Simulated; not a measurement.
Correlation energies from several functionals, in hartree. Species: No99+ [He] 2s1; Te4+ [Kr] 4d10 5s2. Calculated with a radial shooting solver on a logarithmic mesh with Libxc functionals: non-relativistic Kohn-Sham, exchange-only LDA, spin-polarised, spherical densities, point nucleus. Every spin shell is full or empty, so the densities are truly spherical. Functionals are evaluated on that one density, not self-consistently.

| functional | No99+ | Te4+ |
|---|---|---|
| PW92 | -0.42104 | -4.7769 |
| VWN5 | -0.42147 | -4.7978 |
| PZ | -0.42194 | -4.7761 |
| Wigner | -0.12009 | -2.5931 |
| Chachiyo | -0.41847 | -4.7172 |
| PBEsol | -0.077961 | -2.9910 |
| LYP | -0.097332 | -2.5128 |
| P86 | -0.37445 | -2.9982 |
| PW91 | -0.10138 | -2.8625 |
| AM05 | -0.36867 | -4.4542 |
| OP (B88) | -0.092481 | -2.4455 |
| TPSS | -0.057301 | -2.6457 |
| SCAN | -0.063735 | -2.6398 |
| r2SCAN | -0.063883 | -2.6553 |

Cost: of two timed runs behind this, the shorter took 0.08 s of wall time and the longer 0.3 s, on one thread of Arm Neoverse N1. The hosts were shared with other jobs.
